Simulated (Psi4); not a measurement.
Someone meant to run B3LYP/6-31G (Psi4) on C4H10O, charge +1, doublet, at a GFN2-xTB geometry (a state made from the parent by changing its charge; the spin is typed, not shown lowest).

Here is a job for Psi4.
```
memory 2 GB

molecule mol {
1 2
C    -4.45943181   -0.05713842    0.26298629
C    -1.83326086    0.00051491   -0.76884594
C     0.18315360   -1.01951492    1.05957046
C     2.75302424   -0.73855900   -0.17147804
O     3.34760017    1.79877198   -0.26382693
H    -5.23261267   -1.97596476    0.38004040
H    -5.74163618    0.91824880   -1.03157453
H    -4.55405152    0.74945984    2.15310083
H    -1.18334244    1.95952890   -1.11211787
H    -1.75967243   -0.92674656   -2.62092120
H     0.15112624    0.04551343    2.82253190
H    -0.22899637   -3.00231466    1.46391187
H     2.81243780   -1.61632454   -2.06579030
H     4.17136489   -1.79493552    0.95791880
H     4.92367023    2.14154339   -1.12988099
}

set basis 6-31g
set reference uks

energy('b3lyp')
print_variables()
```

The log (banner, timings and long lists left out):

```
   @DF-UKS iter  87:  -231.41526028249092    1.07602e-05   3.26779e-05 DIIS
   @DF-UKS iter  88:  -231.41525003131744    1.02512e-05   3.57888e-05 DIIS
   @DF-UKS iter  89:  -231.41525458792785   -4.55661e-06   3.08874e-05 DIIS
   @DF-UKS iter  90:  -231.41525679528738   -2.20736e-06   3.08647e-05 DIIS
   @DF-UKS iter  91:  -231.41525380308150    2.99221e-06   3.29579e-05 DIIS
   @DF-UKS iter  92:  -231.41526221372743   -8.41065e-06   3.77858e-05 DIIS
   @DF-UKS iter  93:  -231.41527333190203   -1.11182e-05   4.87892e-05 DIIS
   @DF-UKS iter  94:  -231.41528737360213   -1.40417e-05   3.21237e-05 DIIS
   @DF-UKS iter  95:  -231.41527334088838    1.40327e-05   4.11867e-05 DIIS
   @DF-UKS iter  96:  -231.41527053699249    2.80390e-06   3.12940e-05 DIIS
   @DF-UKS iter  97:  -231.41527026757493    2.69418e-07   3.02271e-05 DIIS
   @DF-UKS iter  98:  -231.41526962820228    6.39373e-07   3.03982e-05 DIIS
   @DF-UKS iter  99:  -231.41527220439500   -2.57619e-06   3.09822e-05 DIIS
   @DF-UKS iter 100:  -231.41527858964307   -6.38525e-06   3.08466e-05 DIIS

PsiException: Could not converge SCF iterations in 100 iterations.

  Failed to converge.

Traceback (most recent call last):
  File "psi4", line 375, in <module>
  File "<string>", line 36, in <module>
  File "site-packages/psi4/driver/driver.py", line 533, in energy
  File "site-packages/psi4/driver/procrouting/proc.py", line 2760, in run_scf
  File "site-packages/psi4/driver/procrouting/proc.py", line 2047, in scf_helper
  File "site-packages/psi4/driver/procrouting/scf_proc/scf_iterator.py", line 93, in scf_compute_energy
  File "site-packages/psi4/driver/procrouting/scf_proc/scf_iterator.py", line 86, in scf_compute_energy
  File "site-packages/psi4/driver/procrouting/scf_proc/scf_iterator.py", line 609, in scf_iterate

psi4.driver.p4util.exceptions.SCFConvergenceError: Could not converge SCF iterations in 100 iterations.

Printing out the relevant lines from the Psithon --> Python processed input file:
    H     4.92367023    2.14154339   -1.12988099
    ""","mol")
    core.IO.set_default_namespace("mol")
    core.set_global_option("BASIS", "6-31g")
    core.set_global_option("REFERENCE", "uks")
--> energy('b3lyp')
    print_variables()

!-------------------------------------------------------!
!                                                       !
!  Could not converge SCF iterations in 100 iterations. !
!                                                       !
!-------------------------------------------------------!
```

**Question.** Why isn't this the intended calculation, and what should change?

**Answer.** Coordinates in bohr were typed where the program reads ångström. The run doesn't converge: `Could not converge SCF iterations in 100 iterations.`. Mend: convert the coordinates to ångström or declare the unit.
```diff
 1 2
-C    -4.45943181   -0.05713842    0.26298629
-C    -1.83326086    0.00051491   -0.76884594
-C     0.18315360   -1.01951492    1.05957046
-C     2.75302424   -0.73855900   -0.17147804
-O     3.34760017    1.79877198   -0.26382693
-H    -5.23261267   -1.97596476    0.38004040
-H    -5.74163618    0.91824880   -1.03157453
-H    -4.55405152    0.74945984    2.15310083
-H    -1.18334244    1.95952890   -1.11211787
-H    -1.75967243   -0.92674656   -2.62092120
-H     0.15112624    0.04551343    2.82253190
-H    -0.22899637   -3.00231466    1.46391187
-H     2.81243780   -1.61632454   -2.06579030
-H     4.17136489   -1.79493552    0.95791880
-H     4.92367023    2.14154339   -1.12988099
+  C    -2.359830   -0.030236    0.139166
+  C    -0.970120    0.000272   -0.406856
+  C     0.096921   -0.539504    0.560701
+  C     1.456838   -0.390829   -0.090742
+  O     1.771474    0.951869   -0.139611
+  H    -2.768979   -1.045636    0.201109
+  H    -3.038343    0.485916   -0.545886
+  H    -2.409900    0.396597    1.139372
+  H    -0.626198    1.036938   -0.588507
+  H    -0.931179   -0.490413   -1.386932
+  H     0.079973    0.024085    1.493620
+  H    -0.121180   -1.588756    0.774669
+  H     1.488278   -0.855322   -1.093169
+  H     2.207391   -0.949839    0.506909
+  H     2.605494    1.133256   -0.597907
 }
```
The mended run converges to -233.23838 Eh.
